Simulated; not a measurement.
C18H14OS2⁻, that is S-phenylthianthrenium hydroxide with one electron more. Charge -1, multiplicity 2. Geometry PBE-D4/def2-SVP; atoms count from 1.

```xyz
35

O    -1.4884   -2.3092    1.2255
H    -2.4525   -2.1883    1.1110
C     3.3609   -2.4551    0.0192
C     3.1390   -1.0702   -0.0248
C     1.8379   -0.5423    0.0064
C     0.7357   -1.4385    0.0817
S    -0.9448   -0.8311   -0.1220
C    -0.5214    0.4812   -1.4609
C     0.3368    0.1171   -2.5229
C     0.3697    0.8733   -3.7145
C    -0.4501    2.0022   -3.8540
C    -1.3035    2.3841   -2.8046
C    -1.3448    1.6076   -1.6182
S    -2.6018    2.0518   -0.4330
C    -1.9087    1.5528    1.1202
C    -2.2597    2.2985    2.2621
C    -1.7833    1.9218    3.5302
C    -0.9352    0.7957    3.6453
C    -0.5844    0.0544    2.5165
C    -1.0449    0.4417    1.2360
C     0.9467   -2.8307    0.1488
C     2.2491   -3.3364    0.1204
H     4.3870   -2.8546   -0.0176
H     3.9971   -0.3795   -0.0809
H     1.6612    0.5426    0.0145
H     0.9625   -0.7820   -2.4231
H     1.0399    0.5714   -4.5355
H    -0.4268    2.5962   -4.7824
H    -1.9420    3.2772   -2.8899
H    -2.8913    3.1936    2.1395
H    -2.0739    2.4997    4.4212
H    -0.5527    0.4933    4.6340
H     0.0246   -0.8575    2.5924
H     0.0502   -3.4571    0.2653
H     2.4116   -4.4238    0.1940
```

Single mean-field runs in def2-TZVP are fitted with def2-universal-jkfit. The highest occupied level of the relaxed charge -1 doublet lies above zero (up to 0.80 eV). Energy differences put its binding near zero (0.04 eV; each at its own geometry, against the charge 0 singlet, at PBE0-D4/def2-TZVP), which leaves it undecided.

Estimate the Mulliken populations of the heavy atoms from the PBE0/def2-TZVP orbitals of the program.


```tsv
atom	charge (e)	spin (α − β)
O1	-0.72	0.00
C3	-0.15	0.13
C4	-0.12	-0.05
C5	-0.22	0.17
C6	0.11	0.07
S7	0.21	0.17
C8	0.06	-0.01
C9	-0.23	0.07
C10	-0.18	0.04
C11	-0.11	-0.02
C12	-0.24	0.09
C13	0.05	0.01
S14	-0.13	0.00
C15	0.07	0.03
C16	-0.22	-0.02
C17	-0.14	0.11
C18	-0.14	-0.02
C19	-0.12	0.06
C20	0.00	0.17
C21	-0.13	-0.01
C22	-0.16	0.06
```
Mulliken values depend strongly on the basis.

Where does the spin sit?

Summed by element: O 0.00, H -0.03, C 0.86, S 0.17, of 1 unpaired in all. Largest on single atoms: S7 0.17, C5 0.17, C20 0.17.

And the Mayer bond orders between heavy atoms (over 0.3)?

O1–S7 0.52 (2.07 Å); C3–C4 1.44 (1.40 Å); C3–C22 1.29 (1.42 Å); C4–C5 1.39 (1.40 Å); C5–C6 1.26 (1.42 Å); C6–S7 1.01 (1.80 Å); C6–C21 1.39 (1.41 Å); S7–C8 0.76 (1.92 Å); S7–C20 0.86 (1.86 Å); C8–C9 1.33 (1.41 Å); C8–C13 1.35 (1.40 Å); C9–C10 1.38 (1.41 Å); C10–C11 1.42 (1.40 Å); C11–C12 1.39 (1.41 Å); C12–C13 1.30 (1.42 Å); C13–S14 1.06 (1.78 Å); S14–C15 1.07 (1.77 Å); C15–C16 1.38 (1.41 Å); C15–C20 1.26 (1.41 Å); C16–C17 1.40 (1.41 Å); C17–C18 1.33 (1.41 Å); C18–C19 1.46 (1.40 Å); C19–C20 1.36 (1.41 Å); C21–C22 1.50 (1.40 Å).
